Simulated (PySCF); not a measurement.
HO2, charge -1, singlet, at a GFN2-xTB geometry; PySCF with BHANDHLYP/aug-cc-pVDZ.

Starting point, a job that works:

The PySCF input:
```python
from pyscf import gto, scf, dft

mol = gto.Mole()
mol.atom = '''
    O     0.05490534    0.78093785   -0.03251581
    O     0.03987144   -0.67586595   -0.02806914
    H    -0.75821429   -0.84057518    0.48467963
'''
mol.basis = 'aug-cc-pvdz'
mol.charge = -1
mol.verbose = 4
mol.build()

mf = dft.RKS(mol)
mf.xc = 'bhandhlyp'
mf.kernel()
```

It converges to -150.88182 Eh.

Edit:
```diff
 mf = dft.RKS(mol)
-mf.xc = 'bhandhlyp'
+mf.xc = '0.5*HF + B88, LYP'
 mf.kernel()
```

Q: What does the program do after this edit?

A: The exchange weights add up to more than one. The run ends without an error, but with the wrong result: -159.54687 Eh against -150.88182 Eh for the correct input (-8.67 Eh). Signs: functional in use 0.5*HF + B88, LYP in place of bhandhlyp.

Edit:
```diff
 mf = dft.RKS(mol)
-mf.xc = 'bhandhlyp'
+mf.xc = '0.5*HF + 0.5*B88 + LYP'
 mf.kernel()
```

Q: What does the program do after this edit?

A: The text has no comma between exchange and correlation. The program stops before any SCF cycle: `KeyError: "LibXCFunctional: name 'LYP' not found."`.
